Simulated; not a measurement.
Species: F+. Configuration: 1s1 2s2 2p5 (not the ground configuration).

Calculated with a radial shooting solver on a logarithmic mesh with Libxc functionals: Dirac Kohn-Sham, HCTH/407, spin-unpolarised, spherical densities, finite nucleus; open shells fill j = l - 1/2 first; Fermi nuclear charge, rms radius 2.8976 fm.

Energy parts (hartree):
total: -73.82638
kinetic: 73.65219
electron-nucleus: -178.04622
Hartree: 38.62817
exchange-correlation: -8.06051

Orbitals (lengths in bohr, moments of r in powers of bohr; <r^-3> diverges for s and p1/2):
orbital  occ.  eigenvalue (hartree)     <r>  <1/r>  <r^-3>  small-component weight
1s1/2       1             -27.62730  0.1708  8.859       -                1.04e-03
2s1/2       2              -1.91458  0.9037  1.622       -                1.38e-04
2p1/2       2              -1.22965  0.8770  1.538       -                1.28e-04
2p3/2       3              -1.22570  0.8788  1.535   12.26                1.28e-04

The highest occupied level is 2p3/2 at -33.353 eV. The electron density at the nucleus is 262.4 e/bohr^3. Summed over all electrons, <r^2> = 6.974 bohr^2, which gives a Langevin (diamagnetic) susceptibility term of -5.52 x 10^-6 cm^3/mol.

Run on one thread of a shared host, so times are rough (Arm Neoverse V2): 0.06 s of CPU time, 0.06 s wall, 23 iterations on 2189 mesh points.
